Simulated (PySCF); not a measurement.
## Cf⁵³⁺: ionisation energy

Cf⁵³⁺ [Kr] 4d9 [4d3/2^4 4d5/2^5, M_J = 5/2] → Cf⁵⁴⁺ [Kr] 4d8 [4d3/2^4 4d5/2^4, M_J = 4], as a difference of total energies. Calculation: PySCF 2.14, in an uncontracted even-tempered set (16 s from 8.3 bohr⁻², ratio 2.8; 14 p from 11 bohr⁻², ratio 2.8; 9 d from 11 bohr⁻², ratio 2.8; 3 f from 46 bohr⁻², ratio 3); the two-component X2C-1e Hamiltonian. Correlated levels: [Ar] 3d10 frozen; the 90 highest virtual spinors dropped. "Screened" scales the spin-orbit matrix elements by Boettger's factors to mimic the two-electron term; Breit and QED terms are absent.

| method | ionisation energy (eV) |
| --- | --- |
| GHF (spin-free) | 3292.9 |
| GMP2 (spin-free) | 3293.4 |
| GHF (screened spin-orbit) | 3261.0 |
| GMP2 (screened spin-orbit) | 3261.5 |

Breit and QED terms and the two-electron picture change are absent.

The spin-free rows relax to the high-spin LS determinant and lack the spin-orbit shift.

The labels give the starting determinants; with spin-orbit coupling the two ends relaxed to ⟨J²⟩ = 8.75, ⟨L²⟩ = 6.32, ⟨S²⟩ = 1.07 and ⟨J²⟩ = 20.00, ⟨L²⟩ = 13.61, ⟨S²⟩ = 1.99.

For comparison: 3261 ± 5 eV (theoretical estimate listed by NIST; NIST Atomic Spectra Database, ionization energies).
